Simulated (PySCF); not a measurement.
CH6AlOP. Atoms are numbered in the order given.

```xyz
10

Al     0.2831    -0.2561     0.2741
C      2.1310    -0.5172    -0.2696
H      2.2016    -1.2575    -1.0859
H      2.7458    -0.8901     0.5657
H      2.5919     0.4103    -0.6493
O     -0.1992    -0.9783     1.7460
H     -1.0693    -0.9535     2.1521
P     -1.2171     1.0828    -0.9278
H     -2.3006     0.1577    -0.7956
H     -0.7847     0.5502    -2.1834
```
Charge 0, spin multiplicity 1.

Geometry: r2SCAN-D4/def2-SVP. The values are those of a single conformer.

Computed with PySCF with PBE/def2-TZVP.

ESP charges are fitted to the potential on shells at 1.4 to 2.0 van der Waals radii. Atomic charges (e):

```tsv
atom	meta-Löwdin	IAO	ESP fit	Mulliken	Löwdin
Al1	0.86	0.98	0.75	0.48	-0.13
C2	-0.66	-0.82	-0.45	-0.57	-0.49
H3	0.14	0.16	0.07	0.14	0.14
H4	0.14	0.17	0.12	0.15	0.14
H5	0.13	0.16	0.09	0.14	0.14
O6	-0.74	-0.79	-0.75	-0.49	-0.11
H7	0.34	0.36	0.40	0.30	0.17
P8	-0.28	-0.24	-0.35	-0.31	0.04
H9	0.03	0.01	0.05	0.08	0.04
H10	0.04	0.01	0.06	0.08	0.04
```
